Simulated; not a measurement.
Reactions of C$_{2}$H$_{4}$OS (`O=CCS`).

Calculated with an electronic-structure code (gas phase, PBE0-D4/def2-TZVP geometries, no zero-point term in ΔE). CCSD(T)/CBS adds triple-zeta CCSD(T) − MP2 to the extrapolated MP2 energy (def2 sets, frozen cores). This one scheme is used for every species. Functionals use def2-TZVPP. def2 core potentials past Kr. For Sn outer-core shells are correlated without core-valence functions, which leaves a few kJ/mol of doubt a bond. Each species was taken in one conformer, which may not be the lowest.

```
                                          reaction  ωB97X-V (kJ/mol)
             `O=CCS` + `C1CO1` → `O=CCC1CO1` + H₂S               -31
         `O=CCS` + `O[SiH3]` → `[SiH3]OCS` + `C=O`                76
`O=CCS` + `C1N[SiH2]O1` → `O=CN1CO[SiH2]1` + CH₃SH               -67
            `O=CCS` + `C=CCO` → `C=CCOC=O` + CH₃SH               -61
    `O=CCS` + `[OH][SnH3]` → `SC[O][SnH3]` + `C=O`                59
                 `O=CCS` + `OCF` → `O=CCOCF` + H₂S                24
```

(1) Give the CCSD(T)/CBS values in the same order. (Best estimate.)

Largest T1 diagnostic: 0.015, for `C=O`.

Results:

(1) The calculation gave: -31, 80, -61, -54, 59, 30 kJ/mol.

Wall times of runs on species here (3 to 12 atoms): PBE0-D4/def2-TZVPP single point (16 runs), 0.25 to 3.1 s each; CCSD(T)/def2-TZVPP single point (16 runs), 0.3 s to 3.9 min each. They ran on 2 to 4 threads of various Arm Neoverse and Intel Xeon processors (where recorded). Some hosts were shared with other jobs. The program was a development build.
